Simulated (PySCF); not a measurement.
Compound: C10H7O (charge -1).
Atom-mapped SMILES: `[O-:1][c:2]1[cH:3][cH:4][c:5]2[cH:6][cH:7][cH:8][cH:9][c:10]2[cH:11]1` (hydrogens: H12 on C3; H13 on C4; H14 on C6; H15 on C7; H16 on C8; H17 on C9; H18 on C11)

The same species was optimised twice, with GFN2-xTB and with PBE0-D3(BJ)/def2-SVP (PySCF), and the same property calculations (PySCF, gas phase) were run on both structures.

```tsv
coordinate	GFN2-xTB	PBE0-D3(BJ)/def2-SVP	change
C2–C3 (Å)	1.452	1.469	+0.017
C2–C11 (Å)	1.419	1.434	+0.015
C10–C11 (Å)	1.387	1.400	+0.013
C5–C10 (Å)	1.432	1.444	+0.012
C7–C8 (Å)	1.404	1.415	+0.011
C8–C9 (Å)	1.365	1.377	+0.012
C9–C10 (Å)	1.420	1.431	+0.011
C4–C5 (Å)	1.415	1.426	+0.011
C6–C7 (Å)	1.374	1.384	+0.010
C3–C4 (Å)	1.356	1.366	+0.010
C5–C6 (Å)	1.399	1.409	+0.010
O1–C2 (Å)	1.256	1.248	-0.008
O1–C2–C11 (°)	124.0	125.1	+1.1
C3–C2–C11 (°)	114.5	113.6	-0.9
C6–C7–C8 (°)	119.4	118.7	-0.7
C5–C10–C9 (°)	117.2	116.5	-0.7
C2–C3–C4 (°)	122.9	123.6	+0.7
C5–C6–C7 (°)	121.4	122.0	+0.6
C9–C10–C11 (°)	122.6	123.1	+0.5
C8–C9–C10 (°)	121.6	122.1	+0.5
```

Rotational constants: A = 2912, B = 851.0, C = 658.6 MHz (GFN2-xTB) against A = 2882, B = 834.9, C = 647.4 MHz (PBE0-D3(BJ)/def2-SVP). Point groups within 0.08 Å: Cs and Cs.

On the GFN2-xTB structure: HOMO (eV) -0.66 [PBE0/pcSseg-1]; LUMO (eV) 3.17 [PBE0/pcSseg-1]; GIAO shielding of O1 (ppm) -46.5 [PBE0/pcSseg-1]; GIAO shielding of C2 (ppm) 7.9 [PBE0/pcSseg-1]; GIAO shielding of C3 (ppm) 51.5 [PBE0/pcSseg-1]; GIAO shielding of C4 (ppm) 55.6 [PBE0/pcSseg-1]; GIAO shielding of C5 (ppm) 63.4 [PBE0/pcSseg-1]; GIAO shielding of C6 (ppm) 55.8 [PBE0/pcSseg-1]; GIAO shielding of C7 (ppm) 76.3 [PBE0/pcSseg-1]; GIAO shielding of C8 (ppm) 61.4 [PBE0/pcSseg-1].

Task: What do these properties become on the PBE0-D3(BJ)/def2-SVP structure?

Result: 
```csv
property,level,on GFN2-xTB,on PBE0-D3(BJ)/def2-SVP,change
HOMO (eV),PBE0/pcSseg-1,-0.66,-0.72,-0.06
LUMO (eV),PBE0/pcSseg-1,3.17,3.11,-0.06
"energy, GFN2-xTB geometry as zero (kcal/mol)",PBE0/pcSseg-1,0.0,-0.5,-0.5
GIAO shielding of O1 (ppm),PBE0/pcSseg-1,-46.5,-46.0,+0.5
GIAO shielding of C2 (ppm),PBE0/pcSseg-1,7.9,7.8,-0.1
GIAO shielding of C3 (ppm),PBE0/pcSseg-1,51.5,47.9,-3.6
GIAO shielding of C4 (ppm),PBE0/pcSseg-1,55.6,53.5,-2.1
GIAO shielding of C5 (ppm),PBE0/pcSseg-1,63.4,60.7,-2.7
GIAO shielding of C6 (ppm),PBE0/pcSseg-1,55.8,53.5,-2.3
GIAO shielding of C7 (ppm),PBE0/pcSseg-1,76.3,74.2,-2.1
GIAO shielding of C8 (ppm),PBE0/pcSseg-1,61.4,59.1,-2.3
```

The heavy atoms differ by 0.021 Å rms after alignment. Among bonds between heavy atoms C2–C3 changes most (+0.017 Å). Changes are differences of the printed values. Neither structure is proved a minimum here. Isolated species at its PBE0-D3(BJ)/def2-SVP geometry, gas phase. The geometry's basis has no diffuse functions, a weakness for an anion.

Wall times with 18 atoms in the input: PBE0/pcSseg-1 NMR shielding (2 runs), 23 to 67 s each on 1 to 2 threads; PBE0-D3(BJ)/def2-SVP geometry optimisation, 1.7 min on 2 threads. They ran on AMD EPYC 7R43 (where recorded). The times give a sense of scale, and aren't a controlled comparison. Some hosts were shared with other jobs, which can slow a run.
